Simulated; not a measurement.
System: C$_{2}$H$_{2}$F$_{2}$, charge 0, singlet. C2H2F2 (1,1-difluoroethene, SMILES FC(=C)F).
B3LYP-D3(BJ)/def2-TZVP minimum from the program:
```
C
C 1 1.3156
F 1 1.3225 2 125.22
F 1 1.3225 2 125.22 3 -180.00
H 2 1.0775 1 119.81 3 0.00
H 2 1.0775 5 120.39 1 180.00
```

Total energies in hartree. UHF or UKS for unpaired electrons; spin-orbit terms are left out. Cores are frozen in correlated methods. No relativity. For partners of very few electrons the exact lower level stands in for a higher one.

```tsv
species	HF/cc-pVTZ	CCSD(T)/cc-pVTZ	HF/cc-pVQZ	CCSD(T)/cc-pVQZ	CCSD(T)/cc-pVDZ	CCSDT(Q)/cc-pVDZ
1: C2H2F2 (SMILES C=C(F)F)	-275.84930	-276.70886	-275.87072	-276.79492	-276.42828	-276.43054
2: C (triplet)	-37.69157	-37.78076	-37.69331	-37.78654	-37.76038	-37.76071
3: F (doublet)	-99.40552	-99.62036	-99.41377	-99.65026	-99.52757	-99.52776
4: H (doublet)	-0.49981	-0.49981	-0.49995	-0.49995	-0.49928	-0.49928
```

### Question
Work out the enthalpy of formation at 298 K (by atomisation, with harmonic B3LYP-D3(BJ) thermal terms and the atoms' measured values of the G2/97 table; no spin-orbit terms) in kcal/mol: take Hartree-Fock from cc-pVQZ, extrapolate the CCSD(T) correlation energy as X^-3 (X = 3, 4), and add CCSDT(Q) - CCSD(T) in cc-pVDZ. The further terms named in the bracket sum to +0.79908 hartree. 1 hartree = 627.51 kcal/mol.

### Answer

Species 1: correlation (64·(-0.92420) - 27·(-0.85956))/37 = -0.97137; step -0.00226; E1 = -275.87072 + (-0.97137) + (-0.00226) = -276.84435
Species 2: correlation (64·(-0.09323) - 27·(-0.08919))/37 = -0.09618; step -0.00033; E2 = -37.69331 + (-0.09618) + (-0.00033) = -37.78982
Species 3: correlation (64·(-0.23649) - 27·(-0.21484))/37 = -0.25229; step -0.00019; E3 = -99.41377 + (-0.25229) + (-0.00019) = -99.66625
Species 4: correlation (64·(0.00000) - 27·(0.00000))/37 = 0.00000; step +0.00000; E4 = -0.49995 + (0.00000) + (+0.00000) = -0.49995
+1·E1 -2·E2 -2·E3 -2·E4 +0.79908 = -0.13323 hartree = -83.6 kcal/mol. Measured: -79.6 kcal/mol, -332.9 kJ/mol (Active Thermochemical Tables 1.112 (ions: stationary electron), as tabulated in the package chemicals); atomic spin-orbit terms, which the calculations lack, would raise the computed values. The composite differs from it by -4.0 kcal/mol; core, relativistic and spin-orbit terms are not in it. So large a gap may also come from a fault of the table, which was not checked at its source.
